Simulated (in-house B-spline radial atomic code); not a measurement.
Whole-atom quantities along the 83-electron series, configuration 1s2 2s2 2p6 3s2 3p6 3d10 4s2 4p6 4d10 4f14 5s2 5p6 5d10 5f5/2(3) 6s2. Breit and QED terms are first order and not part of the total energy; the density at the nucleus is averaged over the nuclear charge. Computed with a B-spline radial code for spherical atoms: Dirac-Hartree-Fock, jj configuration that fills j = l - 1/2 first, finite nuclei.

For ions that NIST doesn't list, the configuration is carried over from the isoelectronic series.

```
  ion    Z  E/Z² (Eh)  Σ<r²> (bohr²)  n(0)/Z³ (bohr⁻³)  Lamb diamagnetic shielding (ppm)  repulsion over attraction  Breit energy (eV)  vacuum polarisation (eV)
Cf15+   98    -3.4357         19.333            9.4347                           15519.9                    0.12603             1255.1                   -317.99
Es16+   99    -3.4566         18.398            9.9476                           15810.4                    0.12465            1303.46                   -338.89
Fm17+  100    -3.4777         17.537            10.461                           16106.3                    0.12327            1353.35                   -361.09
Md18+  101    -3.4989         16.742            11.043                           16408.7                    0.12188            1404.87                   -384.94
No19+  102          ?              ?                 ?                                 ?                          ?                  ?                         ?
Lr20+  103    -3.5418          15.32            12.268                           17032.5                    0.11908            1512.94                   -437.48
Rf21+  104    -3.5635          14.68            12.976                           17355.3                    0.11767            1569.67                   -466.68
Db22+  105    -3.5854         14.083            13.733                           17685.7                    0.11626            1628.25                   -497.97
Sg23+  106    -3.6076         13.524            14.545                           18024.1                    0.11484            1688.78                    -531.5
Bh24+  107    -3.6299         12.998            15.415                           18371.1                    0.11341            1751.32                   -567.46
Hs25+  108    -3.6526         12.504             16.38                           18727.5                    0.11198               1816                   -606.22
Mt26+  109    -3.6754         12.038            17.269                           19091.4                    0.11055            1882.69                   -647.02
Ds27+  110    -3.6985         11.599             18.27                           19465.9                    0.10912            1951.71                   -691.07
Rg28+  111     -3.722         11.183            19.433                           19852.4                    0.10767            2023.21                   -738.95
Cn29+  112          ?              ?                 ?                                 ?                          ?                  ?                         ?
Fl31+  114    -3.7943         10.063            23.302                           21080.5                     0.1033             2252.9                   -904.43
Mc32+  115    -3.8193         9.7272            24.858                           21517.2                    0.10183             2335.1                   -968.75
Lv33+  116    -3.8446         9.4074            26.454                           21967.1                    0.10035            2420.21                  -1037.53
Ts34+  117          ?              ?                 ?                                 ?                          ?                  ?                         ?
Og35+  118    -3.8967         8.8123            30.153                           22916.5                   0.097369            2600.25                  -1192.81
```

Fill in the row of No19+.

E/Z² (Eh): -3.5203; Σ<r²> (bohr²): 16.005; n(0)/Z³ (bohr⁻³): 11.666; Lamb diamagnetic shielding (ppm): 16717.6; repulsion over attraction: 0.12048; Breit energy (eV): 1458.07; vacuum polarisation (eV): -410.46.

Fill in the row of Cn29+.

E/Z² (Eh): -3.7457; Σ<r²> (bohr²): 10.79; n(0)/Z³ (bohr⁻³): 20.625; Lamb diamagnetic shielding (ppm): 20249.4; repulsion over attraction: 0.10622; Breit energy (eV): 2097.12; vacuum polarisation (eV): -790.08.

Fill in the row of Ts34+.

E/Z² (Eh): -3.8704; Σ<r²> (bohr²): 9.1027; n(0)/Z³ (bohr⁻³): 28.232; Lamb diamagnetic shielding (ppm): 22433.5; repulsion over attraction: 0.098864; Breit energy (eV): 2508.56; vacuum polarisation (eV): -1112.18.

With what power of Z does the column «Breit energy (eV)» change over this range?

A fit of the logarithm of its size against log Z from Z = 98 to 118 has slope 3.92.

Run times: 20 timed runs behind this needed 0.89 to 1.4 s of wall time each (median 1.3 s), on one thread (processor not recorded).
